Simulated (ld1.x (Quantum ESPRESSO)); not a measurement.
**einsteinium (Es): TM pseudisation with LDA (PZ), scalar-relativistic reference atom.**

| Property | Result |
| --- | --- |
| Element | einsteinium (Es) |
| Generator | ld1.x (Quantum ESPRESSO) 7.5 |
| Type | norm-conserving Troullier–Martins (Kleinman–Bylander form) |
| Functional | LDA (PZ) |
| Relativity | scalar-relativistic |
| Frozen core | [Xe] 4f14 5d10 |
| Valence charge | 21 |
| Reference configuration | 5f11 6s2 6p6 6d0 7s2 7p0 |
| Partial waves | 6p (bound): rc 2.70 bohr; 6d (bound, empty): rc 2.45 bohr; 5f (bound): rc 0.85 bohr; 6s (bound): rc 1.60 bohr |
| Local potential | the s channel |
| Core correction | a·sin(br)/r model core, default radius (core density twice the valence density) |

Occupied shells without a wave of their own: 7s. They enter only through the test configuration that unscreens the potential, and ld1.x also counts them in the model core charge.

All-electron outer shells of the reference configuration (LDA (PZ), scalar-relativistic, ld1.x):

```csv
shell,level (eV),outermost node (bohr),outermost maximum (bohr)
5p,-272.09,0.36,0.62
5d,-131.49,0.38,0.69
6s,-58.44,0.67,1.15
6p,-24.74,0.77,1.43
5f,-4.69,0.38,0.84
7s,-4.22,1.53,3.21
7p,-0.91,2.02,4.98
6d,-0.81,0.93,2.41
```

Q: Is a potential produced?

A: No. ld1.x (Quantum ESPRESSO) 7.5 stopped with "run_pseudo: Errors in PS-KS equation": the pseudo-atom solver did not find the valence states with the expected number of nodes, which is the usual sign of a ghost state.

Run time: the calculation behind this lasted 1.2 s of wall time on one thread (processor not recorded).
